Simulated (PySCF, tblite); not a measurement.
A set of runs on `C[C@@H]1C[SiH2][C@@H](F)[C@H](F)O1`; the geometry of each is named by its level. Settings lines and outputs come from a driver script.

Compound: C5H10F2OSi.
SMILES with atom numbers: `[CH3:1][C@@H:2]1[CH2:3][SiH2:4][C@@H:5]([F:6])[C@H:7]([F:8])[O:9]1` (hydrogens: H10, H11, H12 on C1; H13 on C2; H14, H15 on C3; H16, H17 on Si4; H18 on C5; H19 on C7)

Step 1: GFN2-xTB geometry optimisation, gas phase (tblite 0.8.0) (from a force-field or distance-geometry start)
```json
{"job": {"kind": "relax", "xc": "GFN2-xTB", "basis": "xTB"}, "charge": 0, "multiplicity": 1}
```
```
step      E/eV     max force
  0    -844.75657    3.171
  1    -845.06487    0.980
  2    -845.14932    0.616
...
 72    -845.50601    0.013
 73    -845.50604    0.013
 74    -845.50607    0.011
 75    -845.50609    0.010
 76    -845.50612    0.010
```

Energy lowered by 17.3 kcal/mol over 76 steps; largest atomic force 0.010 eV/Å at the end. «max force» is the largest atomic force in eV/Å.

Step 2: GFN2-xTB harmonic vibrations, gas phase (tblite 0.8.0) (on the GFN2-xTB geometry)
```json
{"job": {"kind": "ir", "xc": "GFN2-xTB", "basis": "xTB"}, "charge": 0, "multiplicity": 1}
```
```
(table of modes left out)
```

51 modes from 48 to 3052 cm⁻¹ (unscaled, harmonic); zero-point energy 89.2 kcal/mol; all wavenumbers are real at this level.

Hardware: an Intel Xeon 6975P-C with one thread, no GPU (shared host).

Step 3: PBE0-D3(BJ)/def2-SVP geometry optimisation, gas phase (PySCF 2.14.0) (from the GFN2-xTB geometry)
```json
{"job": {"xc": "PBE0", "basis": "def2-SVP", "d3": "d3bj", "grid": 1, "shake": 0.01, "kind": "geom"}, "charge": 0, "multiplicity": 1}
```
```
step   0  E = -759.88599476  max force = 0.032696
step   1  E = -759.89242600  max force = 0.006612
step   2  E = -759.89278891  max force = 0.002437
step   3  E = -759.89283874  max force = 0.001040
...
step   8  E = -759.89292243  max force = 0.000979
step   9  E = -759.89295866  max force = 0.000584
step  10  E = -759.89298579  max force = 0.000429
step  11  E = -759.89299868  max force = 0.000297
optimisation converged
```

Final energy -759.89300 Eh after 11 steps; dipole 1.52 D. Energies in Eh; «max force» is the largest Cartesian gradient component in Eh/bohr.

The run took 2.5 min of wall time on an Intel Xeon 6975P-C with one thread, on a shared host, and the process peaked at 0.77 GiB of memory.

Step 4: TDDFT PBE0/def2-SVPD, vertical, gas phase, core orbitals frozen in the response (PySCF 2.14.0, density-fitted response routines) (on the PBE0-D3(BJ)/def2-SVP geometry)
```json
{"job": {"kind": "uv", "xc": "PBE0", "basis": "def2-SVPD", "ip": true}, "charge": 0, "multiplicity": 1}
```
```
...
Static polarisability (au): isotropic 88.416, principal 81.459 89.612 94.176
Singlet excitations
state   eV       nm        f      main configurations
  1   7.3974    167.6   0.01681   H->L 0.65, H->L+2 0.20, H->L+1 0.10
  2   7.5586    164.0   0.00635   H->L+1 0.39, H->L 0.29, H->L+2 0.20
  3   7.6955    161.1   0.00738   H->L+1 0.47, H->L+2 0.45
  4   7.7432    160.1   0.00759   H-1->L 0.87
  5   7.9074    156.8   0.01424   H-1->L+1 0.82
  6   8.0013    155.0   0.02203   H-1->L+2 0.80
  7   8.0738    153.6   0.01651   H-2->L 0.81
  8   8.1999    151.2   0.01527   H->L+3 0.73, H-2->L+1 0.10
  9   8.3178    149.1   0.02009   H-2->L+1 0.60, H->L+4 0.20, H->L+3 0.09
 10   8.3406    148.7   0.01236   H->L+4 0.63, H-2->L+1 0.15
Triplet excitations (Tamm-Dancoff, eV): 6.9484 7.1918 7.3624 7.4381
Vertical ionisation energy (delta-SCF) = 9.9891 eV
```

HOMO -8.14 eV, LUMO 0.40 eV; lowest singlet 7.40 eV; lowest triplet 6.95 eV (Tamm–Dancoff); mean polarisability 88.4 au.

The run took 5.5 min wall on one thread, Intel Xeon 6975P-C (x86_64), on a shared host, and the process peaked at 1.2 GiB of memory.

Step 5: delta-SCF UKS SCAN, pcX-2 on the ionised atom, pcseg-1 elsewhere, spin-free X2C (PySCF 2.14.0) (on the PBE0-D3(BJ)/def2-SVP geometry)
```json
{"job": {"kind": "xps"}, "charge": 0, "multiplicity": 1}
```
```
...
ground state, core basis on atom 0 (C), 211 functions
  E(ground) = -761.57158200 Eh
hole in C 1s of atom 0
  E(ion) = -750.89002563 Eh   <S^2> = 0.7673   hole on atom = 1.000   binding energy = 290.660 eV
ground state, core basis on atom 1 (C), 211 functions
  E(ground) = -761.57489543 Eh
hole in C 1s of atom 1
  E(ion) = -750.83034967 Eh   <S^2> = 0.7765   hole on atom = 1.000   binding energy = 292.374 eV
ground state, core basis on atom 2 (C), 211 functions
  E(ground) = -761.57290184 Eh
hole in C 1s of atom 2
  E(ion) = -750.90203341 Eh   <S^2> = 0.7687   hole on atom = 1.000   binding energy = 290.369 eV
ground state, core basis on atom 3 (Si), 222 functions
  E(ground) = -761.62550059 Eh
hole in Si 1s of atom 3
  E(ion) = -693.76998721 Eh   <S^2> = 0.7525   hole on atom = 1.000   binding energy = 1846.443 eV
hole in Si 2p of atom 3
  E(ion) = -757.69681251 Eh   <S^2> = 0.7522   hole on atom = 1.002   binding energy = 106.905 eV
  2p3/2 = 106.708 eV   2p1/2 = 107.331 eV
ground state, core basis on atom 4 (C), 211 functions
  E(ground) = -761.57705507 Eh
hole in C 1s of atom 4
  E(ion) = -750.82830338 Eh   <S^2> = 0.7727   hole on atom = 1.000   binding energy = 292.488 eV
ground state, core basis on atom 5 (F), 211 functions
  E(ground) = -761.61906824 Eh
hole in F 1s of atom 5
  E(ion) = -736.17468612 Eh   <S^2> = 0.7573   hole on atom = 1.000   binding energy = 692.377 eV
ground state, core basis on atom 6 (C), 211 functions
  E(ground) = -761.57806238 Eh
hole in C 1s of atom 6
  E(ion) = -750.75574582 Eh   <S^2> = 0.7738   hole on atom = 1.000   binding energy = 294.490 eV
ground state, core basis on atom 7 (F), 211 functions
...
```

C1s of C1 290.66 eV; C1s of C2 292.37 eV; C1s of C3 290.37 eV; Si1s of Si4 1846.44 eV; Si2p of Si4 106.92 eV (mean of the 2p shell); C1s of C5 292.49 eV; F1s of F6 692.38 eV; C1s of C7 294.49 eV. SCF cycles are left out; they run on a coarse grid, and E(ground) and E(ion) are re-evaluated on a finer one. For a 2p shell the printed binding energy is that of one 2p hole without spin–orbit coupling; the 2p3/2 and 2p1/2 values follow from a further step that adds the ground-state splitting of the three 2p orbitals and a mean-field spin–orbit operator, and the shell mean corrects the one hole to the average of the three. The log counts atoms from 0, this text from 1.

On one thread of an Intel Xeon 6975P-C, no GPU (shared host), this took 2.5 min and 0.68 GiB of memory at its peak.

Geometry of the electronic-property runs (PBE0-D3(BJ)/def2-SVP):
```
atom  x, y, z in Å
C1     1.7909    0.1947   -1.0450
C2     1.1941    0.4033    0.3383
C3     0.6695   -0.8866    0.9792
Si4   -0.9485   -1.4441    0.1962
C5    -1.8840    0.2173    0.2460
F6    -2.1917    0.4671    1.5761
C7    -0.9886    1.3555   -0.2379
F8    -0.8700    1.1842   -1.6060
O9     0.2319    1.4654    0.3612
H10    2.6837   -0.4439   -0.9685
H11    2.0900    1.1615   -1.4736
H12    1.0855   -0.2789   -1.7414
H13    1.9870    0.8072    0.9867
H14    1.4515   -1.6611    0.9508
H15    0.4427   -0.6921    2.0408
H16   -1.6665   -2.4575    1.0210
H17   -0.8019   -1.9484   -1.2005
H18   -2.8135    0.2447   -0.3458
H19   -1.4874    2.3234   -0.0603
```

 (This holds for the electronic-property runs.)

One conformer stands for the species.
